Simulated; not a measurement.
Species: Ni3+. Configuration: [Ar] 3d6 4s1 (not the ground configuration).

Calculated with a radial shooting solver on a logarithmic mesh with Libxc functionals: non-relativistic Kohn-Sham, AM05, spin-polarised, spherical densities, point nucleus; open shells are filled with parallel spins first.

Energy parts (hartree):
part                       energy
total                 -1502.96413
kinetic                1501.51389
electron-nucleus      -3545.87141
Hartree                 600.46818
exchange-correlation    -59.07479

Orbitals (lengths in bohr, moments of r in powers of bohr; r(max) is where P^2 peaks):
| orbital | occ. | eigenvalue (hartree) | r(max) |
|---|---|---|---|
| 1s up | 1 | -299.7374 | 0.03619 |
| 1s down | 1 | -299.7333 | 0.03619 |
| 2s up | 1 | -37.23258 | 0.2080 |
| 2s down | 1 | -37.12479 | 0.2078 |
| 2p up | 3 | -32.75304 | 0.1663 |
| 2p down | 3 | -32.67222 | 0.1661 |
| 3s up | 1 | -5.80115 | 0.6440 |
| 3s down | 1 | -5.60934 | 0.6454 |
| 3p up | 3 | -4.42447 | 0.6440 |
| 3p down | 3 | -4.23316 | 0.6462 |
| 3d up | 5 | -2.11482 | 0.6021 |
| 3d down | 1 | -1.92115 | 0.6093 |
| 4s up | 1 | -1.35448 | 1.835 |
| 4s down | 0 | -1.24717 | 1.874 |
| 4p up | 0 | -1.04816 | 2.057 |
| 4p down | 0 | -0.95864 | 2.135 |
| 4d up | 0 | -0.61909 | 2.749 |

The highest occupied level is 4s up at -36.857 eV. The density falls to 0.001 e/bohr^3 at r = 3.23 bohr. The spin density at the nucleus is 11.68 e/bohr^3 (1s 0.00, 2s -2.49, 3s 1.41, 4s 12.75), a Fermi contact field of 612 T. The electron density at the nucleus is 1.491e+04 e/bohr^3. Spin moment in Bohr magnetons: 5. Summed over all electrons, <r^2> = 15.95 bohr^2, which gives a Langevin (diamagnetic) susceptibility term of -12.6 x 10^-6 cm^3/mol. Virial ratio -V/T = 2.00097.

Cost: the run behind this took 0.19 s of wall time on one thread (processor not recorded).
